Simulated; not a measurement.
Two isomers of CH9AlSiSn: A = `[CH3][AlH][SnH2][SiH3]`, B = `[CH3][AlH][SiH2][SnH3]`.

Computed with an electronic-structure code on PBE0-D4/def2-TZVP structures; ΔE is electronic, products minus reactants. CCSD(T)/CBS adds triple-zeta CCSD(T) − MP2 to the extrapolated MP2 energy (def2 sets, frozen cores). DFT in def2-TZVPP. B3LYP here is the variant with VWN-RPA as its local correlation; programs differ in this. def2 core potentials past Kr. For Sn outer-core shells are correlated without core-valence functions, which leaves a few kJ/mol of doubt a bond. Each species was taken in one conformer, which may not be the lowest.

(1) Which is lower in electronic energy at CCSD(T)/CBS, and by how much? (Best estimate.)

(2) Give E(B) − E(A) in kJ/mol with CCSD(T)/def2-TZVPP, B3LYP, PBE-D4, CCSD/def2-TZVPP, PBE0-D4, HF/def2-TZVPP, B2PLYP. (Estimate.)

Largest T1 diagnostic: 0.013.

Results:

(1) The calculation gave: A, by 37.3 kJ/mol.

(2) The calculation gave: CCSD(T)/def2-TZVPP 32.8, B3LYP 35.3, PBE-D4 29.8, CCSD/def2-TZVPP 33.7, PBE0-D4 31.2, HF/def2-TZVPP 37.2, B2PLYP 36.5. None reverses the order clearly.

Wall-clock times of runs on species here (13 atoms): PBE-D4/def2-TZVPP single point (2 runs), 2.7 to 3.4 s each; CCSD(T)/def2-TZVPP single point (2 runs), 4.1 to 5.9 min each. They ran on 4 threads of Arm Neoverse V1 or Arm Neoverse V2. The hosts were shared, so the times are rough. The program was a development build.
